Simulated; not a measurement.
## Relative stability

The two ends of one reaction step of CH₄BFO, closed shell (PBE0-D4/def2-TZVP).

A:

B1  (-0.003, -0.205, -0.516)
F2  (0.919, -0.897, -1.205)
O3  (-1.174, 0.079, -1.131)
H4  (-1.215, -0.260, -2.030)
C5  (0.296, 0.243, 0.946)
H6  (-0.534, 0.788, 1.394)
H7  (1.187, 0.878, 0.972)
H8  (0.524, -0.626, 1.570)
(Å)

B:

B1  (-0.092, 0.071, 0.072)
F2  (-0.174, -1.302, -3.480)
O3  (-0.289, -0.289, -1.061)
H4  (-0.231, -0.935, -2.620)
C5  (0.151, 0.528, 1.504)
H6  (-0.718, 1.071, 1.882)
H7  (1.020, 1.188, 1.550)
H8  (0.333, -0.332, 2.152)
(Å)

Computed with an electronic-structure code (basis: def2-TZVPP); correlated methods freeze the cores. B3LYP uses VWN-RPA correlation.

**Question.** Which structure is lower at CCSD(T), and by how much? (To be estimated.)

**Answer.** Computed: A, by 151.6 kJ/mol (electronic energy, against the other). By their contacts, A is CH₄BFO ([CH3][B]([OH])[F]) and B is a complex of CH₃BO ([CH3][B][O]) + HF.

All methods give the same order:

```csv
method,E(B) − E(A) (kJ/mol)
SPW92,171.3
PBE-D4,146.0
BLYP-D4,132.7
r2SCAN-D4,161.6
B97M-V,161.3
PBE0-D4,160.2
B3LYP-D4,146.6
r2SCAN0-D4,169.7
BHLYP-D4,163.5
CAM-B3LYP-D4,156.1
wB97X-V,160.7
wB97M-V,156.8
B2PLYP,145.1
PBE-QIDH,162.7
RPA on PBE,147.6
HF,167.9
MP2,145.4
CCSD,156.0
CCSD(T),151.6
```

The T1 diagnostic stays at or below 0.014.

Labels in which every atom is bracketed show which atoms are joined, not bond orders.

For scale, one of the runs: CCSD(T)/def2-TZVPP, 180 basis functions, launched by `dft run in.yaml --threads 2 --pin off --events-out ev --progress --plain --max-ram 4352MiB`. Hardware: 2 CPU threads of an Arm Neoverse V1, shared host. Wall time 51 s; peak host memory 1.9 GiB.
